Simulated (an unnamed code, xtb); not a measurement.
One start relaxed at several levels (xtb for GFN2-xTB, else the unnamed code in def2-TZVP; the unnamed code runs unrestricted): H7Si3 (intended: SMILES [SiH3][SiH][SiH3]), torsions set: Si1-Si2-Si3-H8 = 0 deg, H4-Si1-Si2-Si3 = 180 deg.

```xyz
10

Si     0.5626     1.8595    -0.6305
Si     0.8294    -0.3674    -0.1463
Si    -0.9024    -1.7408     0.4627
H      1.7526     2.6349    -1.0090
H      0.0157     2.5219     0.5596
H     -0.4055     2.0650    -1.7170
H      2.0471    -0.6161     0.6586
H     -2.2455    -1.1637     0.5457
H     -0.6573    -2.3507     1.7774
H     -0.9969    -2.8424    -0.5015
```
Charge 0, spin multiplicity 2.

Bonds are judged by distance (1.2 times the sum of covalent radii, 1.32 for bridging hydrogen, 1.5 where pieces are held stiffly; atoms across a flat four-ring of two O, N, S or halogen bridges, and doubly bridged s-block atoms, are not joined).

The multiplicity alone is fixed; the levels may sit in different spatial states.

```json
[
 {"level": "GFN2-xTB", "first stationary point": "minimum", "lowering from it (kcal/mol)": "0.0", "final structure": "same bonds", "point group": "Cs", "Si–Si bonds (Å)": "2.294", "Si–H bonds (Å)": "1.467 to 1.480", "lowest mode (cm⁻¹)": "53", "rough cost (core-s, shared machine)": "-"},
 {"level": "PBE", "first stationary point": "minimum", "lowering from it (kcal/mol)": "0.0", "final structure": "same bonds", "point group": "Cs", "Si–Si bonds (Å)": "2.334", "Si–H bonds (Å)": "1.496 to 1.502", "lowest mode (cm⁻¹)": "71", "rough cost (core-s, shared machine)": "300"},
 {"level": "B3LYP (VWN5)", "first stationary point": "minimum", "lowering from it (kcal/mol)": "0.0", "final structure": "same bonds", "point group": "Cs", "Si–Si bonds (Å)": "?", "Si–H bonds (Å)": "?", "lowest mode (cm⁻¹)": "73", "rough cost (core-s, shared machine)": "500"}
]
```

Estimate the withheld B3LYP (VWN5) entries.


- B3LYP (VWN5), Si–Si bonds (Å): 2.339
- B3LYP (VWN5), Si–H bonds (Å): 1.483 to 1.489

GFN2-xTB: This xTB method has no spin polarisation; the multiplicity only sets the occupations.
PBE, B3LYP (VWN5): At the end point <S²> = 0.75.
